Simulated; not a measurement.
Problem. Neutral bohrium, configuration [Rn] 5f14 6d5 7s2. All-electron calculation, scalar-relativistic Kohn-Sham, PBEsol, spin-polarised, spherical densities, finite nucleus; open shells are filled with parallel spins first (spin-orbit coupling, left out, can overturn this in heavy ions); Fermi nuclear charge, rms radius 5.97 fm (estimated from 0.836 A^(1/3) + 0.57 fm); hard spherical wall at 10 bohr. Program: a radial shooting solver on a logarithmic mesh with Libxc functionals. Some entries of the table are withheld. Estimate them.

orbital  occ.  eigenvalue (eV)  r(max) (bohr)
1s down     1        -169811.0       0.005942
1s up       1        -169811.0       0.005942
2s up       1        -33806.06        0.03749
2s down     1        -33805.95        0.03749
2p up       3        -26207.05        0.03390
2p down     3        -26206.95        0.03390
3s up       1        -8936.546         0.1077
3s down     1        -8936.509         0.1077
3p up       3        -6893.804         0.1147
3p down     3        -6893.766         0.1147
3d up       5        -5527.664        0.09467
3d down     5        -5527.593        0.09467
4s up       1        -2478.783         0.2386
4s down     1        -2478.698         0.2386
4p up       3        -1816.255         0.2633
4p down     3        -1816.176         0.2633
4d up       5        -1295.863         0.2658
4d down     5        -1295.770         0.2658
4f up       7        -794.0638         0.2250
4f down     7        -793.9763         0.2250
5s up       1        -607.4408         0.4789
5s down     1        -607.2401         0.4789
5p up       3        -389.9707         0.5430
5p down     3        -389.7963         0.5430
5d up       5        -205.1184         0.6002
5d down     5        -204.9414         0.6003
6s up       1         -97.6095         0.9760
6s down     1         -96.6148         0.9734
6p up       3         -44.2978          1.192
6p down     3         -42.3336          1.184
5f up       7         -35.9812         0.6864
5f down     7         -35.4896         0.6858
7s up       1          -8.0363          2.414
7s down     1          -5.8358          2.487
6d up       5          -5.3141          1.670
6d down     0          -2.7045          1.654
7p up       0          -1.2437          3.618
7p down     0          -0.2938          4.018
7d up       0              (1)          6.329
7d down     0              (2)          6.533
6f up       0           4.7870            (3)
6f down     0           5.0801            (4)

Solution. 
(1) 7d up eigenvalue (eV): 2.9286
(2) 7d down eigenvalue (eV): 3.3352
(3) 6f up r(max) (bohr): 6.592
(4) 6f down r(max) (bohr): 6.725

Run time: the calculation behind this took 0.48 s of wall time on one thread (processor not recorded).
